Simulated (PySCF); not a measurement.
B(Cl)(GeH3)(H) (BClGeH4), SMILES [GeH3][BH]Cl. Heavy atoms are numbered as in [BH:1]([Cl:2])[GeH3:3]. Hydrogens are named by the atom that carries them.

The structure is a stationary point at TPSSh-D3(BJ)/def2-SVP.

Level of theory: PBE0/def2-TZVPD (PySCF).

Atomic charges (e), one atom of each kind:

```tsv
atom	IAO	meta-Löwdin
B1 (BH)	…	-0.08
Cl2	…	-0.03
Ge3 (GeH3)	0.31	0.21
H on Ge3	…	-0.04
H on B1	0.03	0.03
```

**Question.** Some entries are withheld; supply them. (An estimate is asked for; the answer gives what the named calculation found.)

**Answer.** 
- B1 (BH), IAO: -0.11
- Cl2, IAO: -0.03
- H on Ge3, IAO: -0.07
